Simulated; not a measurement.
Reaction (substitution at a C–Zn bond): `C[CH2][Zn][CH3]` + `CC[O][Zr]([OH])([OH])[O]CC` → `CC[O][Zr]([OH])([O]CC)[O]CC` + `[CH3][ZnH]`

Isolated molecules relaxed with PBE0-D4/def2-TZVP; ΔE leaves out vibrations. CCSD(T)/CBS is the MP2 limit (def2-TZVPP, def2-QZVPP) plus CCSD(T) − MP2 in def2-TZVPP, frozen cores. DFT in def2-TZVPP. def2 core potentials past Kr. For Zr outer-core shells are correlated without core-valence functions, which leaves a few kJ/mol of doubt a bond. Scalar relativity is left out up to krypton. Each species was taken in one conformer, which may not be the lowest.

CCSD(T)/CBS gives +0.45 eV.

(1) Another level gave +0.38 eV. Which?
A. HF/def2-TZVPP
B. PBE/def2-TZVPP
C. BHLYP-D4/def2-TZVPP
D. PBE0-D4/def2-TZVPP

Largest T1 diagnostic among the species: 0.015.

Answers

(1) D. PBE0-D4 0.38, BHLYP-D4 0.29, HF/def2-TZVPP 0.22, PBE 0.43 eV.

In def2-TZVPP, CCSD(T) changes the Hartree–Fock value by +0.16 eV (the triples alone add +0.00 eV) and MP2 changes it by +0.26 eV. At CCSD(T), def2-SVP lies −0.19 eV from the extrapolated value and def2-TZVPP −0.08 eV.

CCSD(T)/CBS has its own doubt, a few kJ/mol and more with outer-core shells, so smaller differences from it don't rank the levels.

Wall-clock times of runs on species here: CCSD(T)/def2-TZVPP single point (2 runs), 45 to 84 s each. They ran on one NVIDIA H100 GPU, with 4 to 11 threads of AMD EPYC 7R13 (where recorded). Some shared hosts and GPUs; development build.
